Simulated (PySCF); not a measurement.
## Ra⁵²⁺: ionisation energy

Ra⁵²⁺ [Kr] → Ra⁵³⁺ [Ar] 3d10 4s2 4p5 [4p1/2^2 4p3/2^3, M_J = 3/2], as a difference of total energies. All numbers are calculated (PySCF 2.14, the two-component X2C-1e Hamiltonian, in an uncontracted even-tempered set (16 s from 8 bohr⁻², ratio 2.8; 14 p from 10 bohr⁻², ratio 2.8; 8 d from 18 bohr⁻², ratio 2.8; 4 f from 48 bohr⁻², ratio 3)). Correlated levels: [Ne] frozen; the 78 highest virtual spinors dropped. "Screened" scales the spin-orbit matrix elements by Boettger's factors to mimic the two-electron term; Breit and QED terms are absent.

```json
{"method": "GHF (spin-free)", "ionisation energy (eV)": "3212.6"}
{"method": "GMP2 (spin-free)", "ionisation energy (eV)": "3214.0"}
{"method": "GHF (screened spin-orbit)", "ionisation energy (eV)": "3145.8"}
{"method": "GMP2 (screened spin-orbit)", "ionisation energy (eV)": "3147.3"}
```

Breit and QED terms and the two-electron picture change are absent.

The spin-free rows lack the spin-orbit shift.

For comparison: 3155 ± 4 eV (theoretical estimate listed by NIST; NIST Atomic Spectra Database, ionization energies).
